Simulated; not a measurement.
Reaction (redistribution): `CO[SiH](S)Cl` + `B1C[SiH2][SiH2]1` → `CO[SiH2]S` + `ClC1B[SiH2][SiH2]1`

Isolated molecules relaxed with PBE0-D4/def2-TZVP; ΔE leaves out vibrations. CCSD(T)/CBS adds triple-zeta CCSD(T) − MP2 to the extrapolated MP2 energy (def2 sets, frozen cores). This one scheme is used for every species. Functionals use def2-TZVPP. HSE06 is defined as in plane-wave codes. Each species was taken in one conformer, which may not be the lowest.

```
        level  ΔE (eV)
    r2SCAN-D4     1.93
       B97M-V     1.97
      ωB97M-V     1.91
         BLYP     1.76
        HSE06     1.87
      LC-ωPBE     1.89
HF/def2-QZVPP     1.86
 HF/CBS(def2)     1.86
```

What does CCSD(T)/CBS give? (An estimate is asked.)

Computed: +1.89 eV. The listed levels differ from it by 0.04, 0.08, 0.02, -0.13, -0.02, 0.00, -0.03, -0.03 eV.

What do rigid-rotor, harmonic-oscillator terms from PBE0-D4/def2-TZVP frequencies (298.15 K, 1 bar) make of the CCSD(T)/CBS value? (An estimate is asked.)

Computed: ΔZPE = -0.08 eV, ΔH = +1.82 eV, ΔS = 9 J/(mol·K), ΔG = +1.79 eV.

Largest T1 diagnostic among the species: 0.015.

From PBE to PBE0 (25 % exact exchange), in def2-TZVPP and without D4, ΔE moves by +0.06 eV. Leaving LDA and LC-ωPBE aside and taking each functional with its dispersion term where it has one, the values, not all of them listed here, spread over 0.19 eV, from BLYP-D4 to B97M-V. LDA lies +0.04 eV from PBE without D4. At CCSD(T), def2-SVP lies −0.07 eV from the extrapolated value and def2-TZVPP −0.02 eV.

CCSD(T)/CBS has its own doubt, a few kJ/mol and more with outer-core shells, so smaller differences from it don't rank the levels.

Wall times of runs on species here (10 to 11 atoms): BLYP-D4/def2-TZVPP single point (4 runs), 2.6 to 4 s each on 2 to 4 threads; r2SCAN-D4/def2-TZVPP single point (4 runs), 5.5 to 9.5 s each on 2 to 4 threads; wB97M-V/def2-TZVPP single point (4 runs), 12 to 22 s each on 2 to 4 threads; PBE0-D4/def2-TZVP vibrational analysis (4 runs), 42 s to 3.8 min each on 2 to 4 threads, plus one NVIDIA H100 GPU for 2 of the runs. They ran on AMD EPYC 7R13 or Arm Neoverse V1 (where recorded). Some hosts and some GPUs were shared, and the program was a development build.
